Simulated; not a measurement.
Exchange energies: the exact (Fock) value of the Kohn-Sham orbitals and density-functional approximations, as 100 (|E| - |E exact|)/|E exact|, negative where the magnitude is too small. Species: Ce55+ [He] 2s1; Lr3+ [Rn] 5f14. Calculated with a radial shooting solver on a logarithmic mesh with Libxc functionals: non-relativistic Kohn-Sham, r2SCAN, spin-polarised, spherical densities, point nucleus; meta-GGA in the generalised Kohn-Sham scheme. Every spin shell is full or empty, so the densities are truly spherical. Functionals are evaluated on that one density, not self-consistently.

| functional | Ce55+ | Lr3+ |
|---|---|---|
| exact (hartree) | -41.5028 | -519.429 |
| LDA | -13.17 | -3.37 |
| B88 | -0.42 | +0.07 |
| PBE | -1.40 | -0.32 |
| revPBE | -0.12 | -0.25 |
| RPBE | +0.15 | -0.22 |
| PW91 | -1.09 | +0.05 |
| AM05 | -10.32 | -3.21 |
| SOGGA | -5.79 | -1.61 |
| B86b | -0.51 | -0.01 |
| G96 | -0.18 | +0.49 |
| EV93 | +4.06 | -0.55 |
| APBE | +0.13 | +0.21 |
| TPSS | +0.34 | -0.47 |
| SCAN | -0.26 | 0.00 |
| Tao-Mo | +0.42 | -0.81 |

Timing: of two timed runs behind this, the shorter took 0.05 s of wall time and the longer 0.3 s, on one thread (processor not recorded).
